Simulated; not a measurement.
Reactions of BFGaH$_{3}$, SMILES `[BH2][GaH][F]`.

Gas-phase electronic energies from the program, PBE0-D4/def2-TZVP geometries. CCSD(T)/CBS is the MP2 limit (def2-TZVPP, def2-QZVPP) plus CCSD(T) − MP2 in def2-TZVPP, frozen cores. This one scheme is used for every species, atoms too. DFT in def2-TZVPP. B3LYP here is the variant with VWN-RPA as its local correlation; programs differ in this. No spin–orbit coupling; open shells (•) take unrestricted orbitals. Spin–orbit coupling would lower the free atoms: a little for B, F; clearly for Ga. def2 core potentials past Kr. For Ga, In outer-core shells are correlated without core-valence functions, so the limit isn't a true one: a few kJ/mol of doubt a bond, and 10 to 20 or more in all where bonds break to atoms. Scalar relativity is left out up to krypton. Each species was taken in one conformer, which may not be the lowest. Close contacts that the SMILES don't draw, and that count in the energies: H···Al 1.92 Å in `B[S][Al]([F])[F]`.

| reaction | CCSD(T)/CBS(def2) (kJ/mol) |
| --- | --- |
| `[BH2][GaH][F]` → `[BH2]`• + `[F][GaH]`• | 342 |
| `[BH2][GaH][F]` + H₂O → `[BH2][GaH][OH]` + H–F | 31 |
| `[BH2][GaH][F]` + `BOCC` → `[BH2][GaH][O]CC` + `BF` | 37 |
| `[BH2][GaH][F]` + `[OH][In]([OH])[OH]` → `[BH2][Ga]([OH])[F]` + `[OH][InH][OH]` | -58 |
| `[BH2][GaH][F]` + `CNBO` → `[BH2][GaH][OH]` + `CNBF` | 11 |
| `[BH2][GaH][F]` + `C[S][Al]([F])[F]` → `B[S][Al]([F])[F]` + `[CH3][GaH][F]` | -173 |
| `[BH2][GaH][F]` + SiH₄ → `[BH2][GaH][SiH3]` + H–F | ? |
| `[BH2][GaH][F]` + `C=C[Si](Cl)(Cl)Cl` → `C=[CH][GaH][F]` + `B[Si](Cl)(Cl)Cl` | ? |
| `[BH2][GaH][F]` → B• + F• + Ga• + 3 H• | ? |
| `[BH2][GaH][F]` + CH₄ → `[BH2][GaH][CH3]` + H–F | 111 |

(1) Fill in the missing values. (Best estimate.)

Largest T1 diagnostic: 0.017, for `[OH][In]([OH])[OH]`.

Answers

(1) Computed: `[BH2][GaH][F]` + SiH₄ → `[BH2][GaH][SiH3]` + H–F: +74.8 kJ/mol; `[BH2][GaH][F]` + `C=C[Si](Cl)(Cl)Cl` → `C=[CH][GaH][F]` + `B[Si](Cl)(Cl)Cl`: +14.5 kJ/mol; `[BH2][GaH][F]` → B• + F• + Ga• + 3 H•: +1742.2 kJ/mol.

Wall times of runs on species here (2 to 13 atoms): PBE0-D4/def2-TZVPP single point (24 runs), 0.15 to 7.5 s each on 2 to 4 threads, plus one NVIDIA H100 GPU for one of the runs; PBE0-D4/def2-TZVP vibrational analysis (23 runs), 0.8 s to 4.6 min each on 2 to 4 threads. They ran on various AMD EPYC, Arm Neoverse and Intel Xeon processors (where recorded). Some hosts and some GPUs were shared with other jobs. The program was a development build.
